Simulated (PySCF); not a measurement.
The aim was a calculation of H₃As, charge -1, doublet, at the geometry of the source list (a state made from the parent by changing its charge; the spin is typed, not shown lowest) with PBE0/cc-pVDZ, IEF-PCM(water) run with PySCF.

Here is a job for PySCF.
```python
from pyscf import gto, scf, dft, solvent

mol = gto.Mole()
mol.atom = '''
    As    0.008800   -0.006900    0.656000
    H    -0.712800   -0.981800   -0.219600
    H    -0.500400    1.109100   -0.200300
    H     1.204400   -0.120400   -0.236100
'''
mol.basis = 'cc-pvdz'
mol.charge = -1
mol.spin = 1
mol.verbose = 4
mol.build()

mf = dft.UKS(mol)
mf.xc = 'pbe0'
mf = mf.PCM()
mf.with_solvent.method = 'IEFPCM-SMD'
mf.with_solvent.eps = 78.3553
mf.kernel()
```

It wrote (shortened):

```
DIIS = <class 'pyscf.scf.diis.CDIIS'>
diis_start_cycle = 1
diis_space = 8
diis_damp = 0
SCF conv_tol = 1e-09
SCF conv_tol_grad = None
SCF max_cycles = 50
direct_scf = True
direct_scf_tol = 1e-13
number electrons alpha = 19  beta = 18
XC library pyscf.dft.libxc version 7.1.2
    S. Lehtola, C. Steigemann, M. J. T. Oliveira, and M. A. L. Marques,  SoftwareX 7, 1–5 (2018)
XC functionals = pbe0
    C. Adamo and V. Barone,  J. Chem. Phys. 110, 6158 (1999)
    M. Ernzerhof and G. E. Scuseria,  J. Chem. Phys. 110, 5029 (1999)
radial grids:
    Treutler-Ahlrichs [JCP 102, 346 (1995); DOI:10.1063/1.469408] (M4) radial grids

becke partition: Becke, JCP 88, 2547 (1988); DOI:10.1063/1.454033
pruning grids: <function nwchem_prune>
grids dens level: 3
symmetrized grids: False
atomic radii adjust function: <function treutler_atomic_radii_adjust>
small_rho_cutoff = 0
******** <class 'pyscf.solvent.pcm.PCM'> (In testing) ********

WARN: PCM is an experimental feature. It is still in testing.
Features and APIs may be changed in the future.

lebedev_order = 29 (302 grids per sphere)
eps = 78.3553
frozen = False
Set gradient conv threshold to 3.16228e-05
tot grids = 49848
Traceback (most recent call last):
  File "input.py", line 21, in <module>
  File "<string>", line 2, in kernel
  File "site-packages/pyscf/scf/hf.py", line 2099, in scf
  File "site-packages/pyscf/scf/hf.py", line 132, in kernel
  File "site-packages/pyscf/solvent/_attach_solvent.py", line 88, in get_veff
  File "site-packages/pyscf/solvent/ddcosmo.py", line 764, in kernel
  File "site-packages/pyscf/solvent/pcm.py", line 470, in _get_vind
  File "site-packages/pyscf/solvent/pcm.py", line 445, in build
RuntimeError: Unknown implicit solvent model: IEFPCM-SMD
```

Problem. Why isn't this the intended calculation, and what should change?

Solution. The model's name is misspelt. The program stops before any SCF cycle: `RuntimeError: Unknown implicit solvent model: IEFPCM-SMD`. Mend: 'IEF-PCM'.
```diff
 mf = mf.PCM()
-mf.with_solvent.method = 'IEFPCM-SMD'
+mf.with_solvent.method = 'IEF-PCM'
 mf.with_solvent.eps = 78.3553
```
The mended run converges to -2237.34440 Eh.
